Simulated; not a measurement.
The numbers below are computed, except where a source is named.
Pt+, configuration [Kr] 4d10 4f14 5s2 5p5 5d9 5f1 (not the ground configuration).

Level of theory: Dirac Kohn-Sham, Wu-Cohen GGA, spin-unpolarised, spherical densities, finite nucleus; open shells fill j = l - 1/2 first; Fermi nuclear charge, rms radius 5.427 fm (a radial shooting solver on a logarithmic mesh with Libxc functionals).

Energy parts (hartree):
total: -18438.9964
kinetic: 21082.6695
electron-nucleus: -46299.4430
Hartree: 7132.9766
exchange-correlation: -355.1995

Orbitals (lengths in bohr, moments of r in powers of bohr; <r^-3> diverges for s and p1/2; r(max) is where P^2 peaks):
orbital  occ.  eigenvalue (hartree)   r(max)   <1/r>    <r^-3>  small-component weight
1s1/2       2             -2876.974  0.01062   93.88         -                8.74e-02
2s1/2       2             -505.6534  0.06145   23.03         -                2.00e-02
2p1/2       2             -484.8781  0.04532   23.00         -                2.01e-02
2p3/2       4             -421.3362  0.05259   18.86     19620                1.79e-02
3s1/2       2             -119.3204   0.1729   8.455         -                6.66e-03
3p1/2       2             -109.9488   0.1614   8.372         -                6.61e-03
3p3/2       4             -95.98240   0.1762   7.295      4536                5.98e-03
3d3/2       4             -80.29533   0.1374   7.192     790.6                5.86e-03
3d5/2       6             -77.28465   0.1415   6.945     659.2                5.69e-03
4s1/2       2             -26.20739   0.3904   3.573         -                2.24e-03
4p1/2       2             -22.22390   0.3888   3.464         -                2.15e-03
4p3/2       4             -18.89575   0.4194   3.090      1083                1.91e-03
4d3/2       4             -12.35183   0.4130   2.885     168.6                1.71e-03
4d5/2       6             -11.73282   0.4225   2.798     137.4                1.65e-03
4f5/2       6              -3.37208   0.3825   2.410     28.00                1.27e-03
4f7/2       8              -3.24487   0.3872   2.376     26.62                1.24e-03
5s1/2       2              -4.43715   0.8684   1.440         -                5.57e-04
5p1/2       2              -3.15721   0.9191   1.315         -                4.75e-04
5p3/2       3              -2.59682   0.9989   1.179     179.2                4.03e-04
5d3/2       4              -0.88990    1.214  0.8702     16.15                2.27e-04
5d5/2       5              -0.83241    1.252  0.8384     12.75                2.12e-04
5f5/2       1              -0.09078    8.073  0.1331  0.007930                3.98e-06
5f7/2       0              -0.09076    8.076  0.1331  0.007861                3.98e-06
6s1/2       0              -0.69413    2.171  0.5174         -                8.72e-05
6p1/2       0              -0.44403    2.551  0.4228         -                5.86e-05
6p3/2       0              -0.38934    2.816  0.3813     17.41                4.88e-05
6d3/2       0              -0.16721    5.219  0.2065    0.7570                1.46e-05
6d5/2       0              -0.16447    5.350  0.2020    0.6238                1.42e-05

The highest occupied level is 5f5/2 at -2.470 eV. The configuration is held as typed, so some empty levels lie below it. The density falls to 0.001 e/bohr^3 at r = 3.63 bohr.

Run on one thread of a shared host, so times are rough (Arm Neoverse V2): 0.21 s of CPU time, 0.21 s wall, 19 iterations on 2360 mesh points.
